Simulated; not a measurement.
Isolated molecules relaxed with PBE0-D4/def2-TZVP; ΔE leaves out vibrations. CCSD(T)/CBS adds triple-zeta CCSD(T) − MP2 to the extrapolated MP2 energy (def2 sets, frozen cores). DFT in def2-TZVPP. For Ga, Se outer-core shells are correlated without core-valence functions, which leaves a few kJ/mol of doubt a bond. Scalar relativity is left out up to krypton. One conformer a species, not always the lowest. Close contacts that the SMILES don't draw, and that count in the energies: S···Ga 2.67 Å in `[CH3][GaH][CH2]S`; S···Al 2.50 Å in `[CH3][AlH][CH2]S`.

Consider the redistribution: `[CH3][AlH][Se]C` + `[CH3][GaH][CH2]S` → `[CH3][AlH][CH2]S` + `[CH3][GaH][Se]C`.

| level | ΔE (kJ/mol) |
| --- | --- |
| PBE0 | -14.7 |
| BHLYP | -14.0 |
| MP2/def2-SVP | -9.4 |
| CCSD(T)/def2-TZVPP | -9.6 |

Q: What does CCSD(T)/CBS give? (Estimate.)

A: the program gave: -8.1 kJ/mol. The listed levels differ from it by -6.6, -5.9, -1.3, -1.5 kJ/mol.

Largest T1 diagnostic among the species: 0.012.

Leaving LDA and LC-ωPBE aside and taking each functional with its dispersion term where it has one, the values, not all of them listed here, spread over 3.5 kJ/mol, from r2SCAN-D4 to PBE-QIDH.

CCSD(T)/CBS has its own doubt, a few kJ/mol and more with outer-core shells, so smaller differences from it don't rank the levels.

Wall times of runs on species here (11 atoms): LC-wPBE/def2-TZVPP single point (2 runs), 2.9 to 4.4 s each; CCSD(T)/def2-TZVPP single point (4 runs), 3.1 to 8 min each. They ran on 2 to 4 threads of Arm Neoverse V1 or Arm Neoverse V2 (where recorded). Some hosts were shared, so the times are rough. The program was a development build.
